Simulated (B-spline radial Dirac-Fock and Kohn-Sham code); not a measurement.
Cm⁷⁹⁺: scattering cross sections and density moments

System: curium as Cm⁷⁹⁺ in the configuration [Ne] 3s2 3p5.

Input of the calculation (task.json; shells as n, l, electrons):

```json
{"items": [{
  "Z": 96,
  "q": 79,
  "cfg": [[1, 0, 2], [2, 0, 2], [2, 1, 6], [3, 0, 2], [3, 1, 5]],
  "A": 247,
  "rrms": 5.8153,
  "do": ["scatter"],
  "s": [0.0, 0.08, 0.1, 0.13, 0.16, 0.19, 0.24, 0.3, 0.37, 0.46, 0.57, 0.71, 0.88, 1.09, 1.35, 1.68, 2.09, 2.59, 3.22, 4.0, 4.97, 6.17, 7.67],
  "pz": [0, 0.1, 0.2, 0.3, 0.4, 0.5, 0.6, 0.8, 1.0, 1.2, 1.4, 1.6, 1.8, 2.0, 2.5, 3.0, 4.0, 5.0, 7.0, 10.0, 15.0, 20.0, 30.0, 40.0, 60.0, 100.0],
  "hv_scatter": [5000, 10000, 17479.3, 20000, 30000, 100000, 500000, 1000000]
}]}
```

Command: `python xray_run.py task.json out`

Model: relativistic Hartree-Fock (Dirac-Fock) wave functions, averaged over the configuration. Program: an atomic code on a B-spline grid.

```
Sum of ⟨r⟩                          : 1.345 bohr
Sum of ⟨r²⟩                         : 0.1656 bohr²
Sum of ⟨1/r⟩                        : 580.40 per bohr
Langevin diamagnetic susceptibility : -0.131 × 10⁻⁶ cm³/mol
Lamb shielding (α²/3)Σ⟨1/r⟩         : 10300 ppm
```

Coherent scattering is the Thomson cross section weighted by f₀², without anomalous dispersion; incoherent scattering is Klein-Nishina weighted by S. The Lamb formula is the non-relativistic shielding expression. Electron correlation is left out. A dash stands where the photon energy is too low for the impulse approximation behind that column.

```
hν (keV)  coherent (b)  incoherent (b)  incoherent per electron (b)
       5         190.0               –                            –
      10         183.7               –                            –
 17.4793         168.1               –                            –
      20         161.8               –                            –
      30         135.0               –                            –
     100         42.16           4.395                        0.259
     500         3.337           4.356                        0.256
    1000        0.9319           3.407                        0.200
```

Incoherent scattering overtakes coherent scattering between 100 and 500 keV.
